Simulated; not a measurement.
A nudged elastic band was laid between two geometries of C2H8AlNOSi (14 atoms, charge 0, multiplicity 1).

The calculation used RKS PBE-D4/STO-3G.

| Item | Value |
| --- | --- |
| movable images | 7 |
| climbing image | yes |
| spring | 5.0 eV/Å² |
| optimiser | quadratic models (default) |
| start path | through a guess of the saddle point |
| force threshold | 0.05 eV/Å |
| iteration limit | 48 |
| end points | relaxed |

Image 0:

```xyz
14
Properties=species:S:1:pos:R:3
C -1.721 0.533 -1.428
N -0.718 0.141 -0.376
C -1.364 -0.328 0.832
O -2.615 -0.398 1.001
Al 1.056 0.242 -0.594
Si 2.362 -0.435 1.166
H -1.621 -0.087 -2.345
H -2.722 0.359 -0.970
H -1.623 1.602 -1.713
H -0.584 -0.619 1.601
H 1.490 0.769 -1.940
H 3.785 -0.252 0.915
H 2.187 -1.847 1.483
H 2.073 0.291 2.397
```

Image 8:

```xyz
14
Properties=species:S:1:pos:R:3
C -1.687 1.054 -1.188
N -0.761 0.541 -0.133
C -0.949 -1.414 0.288
O -2.060 -1.739 0.681
Al 0.706 -0.584 -0.373
Si 2.320 -0.427 1.257
H -1.560 0.446 -2.108
H -2.755 0.990 -0.875
H -1.475 2.118 -1.451
H -0.906 1.100 0.752
H 0.941 -0.955 -1.819
H 3.477 0.359 0.845
H 2.855 -1.720 1.666
H 1.842 0.200 2.484
```

**Question.** What changes between the two ends?

**Answer.** Bonds broken: N2–C3, C3–H10. Bonds formed: N2–H10, C3–Al5.

**Question.** Give the energies along the band, and the barrier.

**Answer.** The run converged. The highest image is number 4 of 0 to 8, 3.48 eV above the first end and 3.11 eV above the last; the last end lies 0.37 eV above the first. Neighbouring images differ by up to 2.6 eV, so the band resolves the path poorly. A vibrational analysis at the climbing image gives one clearly imaginary mode, 1688i cm⁻¹: a first-order saddle point. The orbitals stay closed-shell, which can raise the energy where a bond breaks towards radicals; this wasn't checked here. Limits of this set-up: minimal basis.

```csv
image,path coordinate (Å),energy (eV),N2–C3 (Å),C3–H10 (Å),N2–H10 (Å)
0,0.00,0.00,1.45,1.13,2.12
1,0.69,0.02,1.45,1.13,2.12
2,1.37,0.19,1.45,1.13,2.12
3,2.06,0.85,1.48,1.11,1.95
4,2.74,3.48,1.81,1.22,1.42
5,3.62,1.39,2.35,2.18,1.05
6,4.49,0.86,2.30,2.46,1.05
7,5.37,0.39,2.12,2.60,1.05
8,6.24,0.37,2.01,2.56,1.06
```

**Question.** What is the geometry of the highest image?

**Answer.** 
```xyz
14
Properties=species:S:1:pos:R:3
C -1.704 0.761 -1.321
N -0.693 0.433 -0.258
C -1.314 -0.638 1.065
O -2.354 -1.252 0.768
Al 1.000 -0.064 -0.606
Si 2.372 -0.441 1.193
H -1.403 0.381 -2.323
H -2.675 0.280 -1.054
H -1.866 1.859 -1.406
H -0.873 0.492 1.146
H 1.354 -0.218 -2.070
H 3.776 -0.190 0.890
H 2.309 -1.821 1.660
H 2.057 0.390 2.347
```

The run took 9 min on 1 thread of Arm Neoverse V1 (shared host), peak memory 0.11 GiB.
